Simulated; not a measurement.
All-electron atom: the nobelium ion No56+ in [Kr] 4d10.

Method: Dirac Kohn-Sham, exchange-only PBE, spin-unpolarised, spherical densities, finite nucleus; Fermi nuclear charge, rms radius 5.9 fm (estimated from 0.836 A^(1/3) + 0.57 fm); computed with a radial shooting solver on a logarithmic mesh with Libxc functionals.

Energy parts (eV):
| part | energy |
|---|---|
| total | -937561.10 |
| kinetic | 1242541.55 |
| electron-nucleus | -2356991.64 |
| Hartree | 189290.08 |
| exchange | -12401.09 |

Orbitals (lengths in bohr, moments of r in powers of bohr; <r^-3> diverges for s and p1/2; r(90%) holds 90 % of the orbital's charge):
orbital  occ.  eigenvalue (eV)      <r>  <r^-3>      <r^2>  r(90%)  small-component weight
1s1/2       2        -152417.3  0.01162       -  0.0001930  0.0218                1.63e-01
2s1/2       2        -32020.76  0.04784       -   0.002789  0.0764                3.92e-02
2p1/2       2        -31134.97  0.03804       -   0.001866  0.0654                3.96e-02
2p3/2       4        -24648.24  0.04973   51770   0.003018  0.0810                3.18e-02
3s1/2       2        -10469.53   0.1245       -    0.01791   0.184                1.39e-02
3p1/2       2        -10060.51   0.1161       -    0.01585   0.176                1.38e-02
3p3/2       4        -8499.110   0.1362   13770    0.02156   0.204                1.16e-02
3d3/2       4        -7868.343   0.1167    2464    0.01594   0.181                1.14e-02
3d5/2       6        -7572.122   0.1224    1776    0.01741   0.188                1.09e-02
4s1/2       2        -4656.085   0.2551       -    0.07357   0.363                5.93e-03
4p1/2       2        -4468.367   0.2501       -    0.07129   0.360                5.86e-03
4p3/2       4        -3966.738   0.2813    4615    0.08980   0.403                5.09e-03
4d3/2       4        -3680.629   0.2689   827.8    0.08304   0.393                4.90e-03
4d5/2       6        -3585.420   0.2771   583.9    0.08796   0.404                4.73e-03

The highest occupied level is 4d5/2 at -3585.4 eV. For comparison, the ionisation energy in NIST's Atomic Spectra Database is 3627 eV (theoretical). In exact Kohn-Sham theory the highest level is minus the ionisation energy, but local and semilocal functionals leave it too shallow, through self-interaction and a potential that decays too fast; potentials with the right tail come closer. Summed over all electrons, <r^2> = 1.853 bohr^2, which gives a Langevin (diamagnetic) susceptibility term of -1.47 x 10^-6 cm^3/mol. The electron density at the nucleus is 1.447e+07 e/bohr^3.

Time and hardware: the run behind this took 0.1 s of wall time on one thread (processor not recorded).
